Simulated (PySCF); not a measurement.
Electron correlation in At⁻ (astatine, charge -1)

[Rn], closed-shell 1S. Calculation: PySCF 2.14, in aug-cc-pV5Z-PP with ECP60MDF (8s8p6d4f3g2h, 139 functions); a scalar-relativistic core potential. Frozen: 5s2 5p6 5d10; 8 electrons correlated.

MP2 pair energies summed by pair of shells (mhartree):

```json
{"pair": "6p-6p", "energy": "-110.20", "share (%)": "69.4"}
{"pair": "6s-6p", "energy": "-41.64", "share (%)": "26.2"}
{"pair": "6s-6s", "energy": "-6.89", "share (%)": "4.3"}
```

Total MP2 correlation energy: -158.73 mhartree.

Same-spin part -34.96 and opposite-spin part -123.77 mhartree; SCS-MP2 scales them by 1/3 and 6/5 to -160.17 mhartree.

Time and hardware: the PySCF run behind this took 1 s on 2 threads of Arm Neoverse V2. The host was shared, so the time is rough. Work shared with other runs, such as the integrals, isn't counted.
